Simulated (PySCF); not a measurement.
BeCl, charge +1, singlet, at a GFN2-xTB geometry (such geometries of metal compounds can be far from the true shape); M062X/def2-SVP, IEF-PCM(n-hexane) (PySCF).

Here is a job for PySCF.
```python
from pyscf import gto, scf, dft, solvent

mol = gto.Mole()
mol.atom = '''
    Be   -0.000000   -0.000000   -1.345504
    Cl    0.000000    0.000000    0.316589
'''
mol.basis = 'def2-svp'
mol.charge = 1
mol.spin = 0
mol.verbose = 4
mol.build()

mf = dft.RKS(mol)
mf.xc = 'm062x'
mf = mf.PCM()
mf.with_solvent.method = 'IEF-PCM'
mf.with_solvent.eps = 1.8819
mf.with_solvent.lebedev_order = 41
mf.kernel()
```

Predict the main parts of the log of this PySCF run.


```
PySCF version 2.14.0

[INPUT] verbose = 4
[INPUT] num. atoms = 2
[INPUT] num. electrons = 20
[INPUT] charge = 1
[INPUT] spin (= nelec alpha-beta = 2S) = 0
[INPUT] symmetry False subgroup None
[INPUT] Mole.unit = angstrom
[INPUT] Symbol           X                Y                Z      unit          X                Y                Z       unit  Magmom
[INPUT]  1 Be     0.000000000000   0.000000000000  -1.345504000000 AA    0.000000000000   0.000000000000  -2.542634059507 Bohr   0.0
[INPUT]  2 Cl     0.000000000000   0.000000000000   0.316589000000 AA    0.000000000000   0.000000000000   0.598266504050 Bohr   0.0

nuclear repulsion = 21.6498417011322
number of shells = 13
number of NR pGTOs = 55
number of NR cGTOs = 27
basis = def2-svp
ecp = {}

******** <class 'pyscf.solvent._attach_solvent.PCMRKS'> ********
method = PCMRKS
initial guess = minao
damping factor = 0
level_shift factor = 0
DIIS = <class 'pyscf.scf.diis.CDIIS'>
diis_start_cycle = 1
diis_space = 8
diis_damp = 0
SCF conv_tol = 1e-09
SCF conv_tol_grad = None
SCF max_cycles = 50
direct_scf = True
direct_scf_tol = 1e-13
XC library pyscf.dft.libxc version 7.1.2
    S. Lehtola, C. Steigemann, M. J. T. Oliveira, and M. A. L. Marques,  SoftwareX 7, 1–5 (2018)
XC functionals = m062x
    Y. Zhao and D. G. Truhlar,  Theor. Chem. Acc. 120, 215 (2008)
    Y. Zhao and D. G. Truhlar,  Theor. Chem. Acc. 120, 215 (2008)
radial grids:
    Treutler-Ahlrichs [JCP 102, 346 (1995); DOI:10.1063/1.469408] (M4) radial grids

becke partition: Becke, JCP 88, 2547 (1988); DOI:10.1063/1.454033
pruning grids: <function nwchem_prune>
grids dens level: 3
symmetrized grids: False
atomic radii adjust function: <function treutler_atomic_radii_adjust>
small_rho_cutoff = 0
******** <class 'pyscf.solvent.pcm.PCM'> (In testing) ********

WARN: PCM is an experimental feature. It is still in testing.
Features and APIs may be changed in the future.

lebedev_order = 41 (590 grids per sphere)
eps = 1.8819
frozen = False
Set gradient conv threshold to 3.16228e-05
Initial guess from minao.
tot grids = 32608
PCM E_diel = -0.000297059250731543
Solvent Energy = -0.000297059250731543
init E= -474.994502600226
  HOMO = -0.441950814326415  LUMO = -0.159928711124046  gap/eV = 7.67421
PCM E_diel = -0.078306672269223
Solvent Energy = -0.078306672269223
cycle= 1 E= -474.483891705841  delta_E= 0.511  |g|= 0.223  |ddm|= 1.71
  HOMO = -0.530362794996914  LUMO = -0.270671524629907  gap/eV = 7.06656
PCM E_diel = -0.065036016606847
Solvent Energy = -0.065036016606847
cycle= 2 E= -474.504902088731  delta_E= -0.021  |g|= 0.172  |ddm|= 0.675
  HOMO = -0.559294287145311  LUMO = -0.252719804329679  gap/eV = 8.34232
PCM E_diel = -0.0693284725234155
Solvent Energy = -0.0693284725234155
cycle= 3 E= -474.514061654777  delta_E= -0.00916  |g|= 0.0201  |ddm|= 0.257
  HOMO = -0.552546765085617  LUMO = -0.249385849106603  gap/eV = 8.24943
PCM E_diel = -0.0692079132705457
Solvent Energy = -0.0692079132705457
cycle= 4 E= -474.514328121425  delta_E= -0.000266  |g|= 0.00671  |ddm|= 0.0411
  HOMO = -0.553820740001298  LUMO = -0.249515032769007  gap/eV = 8.28058
PCM E_diel = -0.0691860278615363
Solvent Energy = -0.0691860278615363
cycle= 5 E= -474.51435697052  delta_E= -2.88e-05  |g|= 0.00167  |ddm|= 0.0126
  HOMO = -0.553540402049425  LUMO = -0.249268579593519  gap/eV = 8.27966
PCM E_diel = -0.06920135618913
Solvent Energy = -0.06920135618913
cycle= 6 E= -474.51436027563  delta_E= -3.31e-06  |g|= 0.000113  |ddm|= 0.00649
  HOMO = -0.553556912770886  LUMO = -0.249269910130946  gap/eV = 8.28007
PCM E_diel = -0.0692031941393222
Solvent Energy = -0.0692031941393222
cycle= 7 E= -474.514360290196  delta_E= -1.46e-08  |g|= 7.24e-06  |ddm|= 0.000446
  HOMO = -0.553555889966036  LUMO = -0.249270316002113  gap/eV = 8.28003
PCM E_diel = -0.0692031779960708
Solvent Energy = -0.0692031779960708
cycle= 8 E= -474.51436029023  delta_E= -3.37e-11  |g|= 7.97e-07  |ddm|= 2.06e-05
  HOMO = -0.553556218968124  LUMO = -0.24927031674414  gap/eV = 8.28004
PCM E_diel = -0.0692031891014883
Solvent Energy = -0.0692031891014883
Extra cycle  E= -474.514360290231  delta_E= -1.14e-12  |g|= 3.83e-07  |ddm|= 1.91e-06
converged SCF energy = -474.514360290231
```
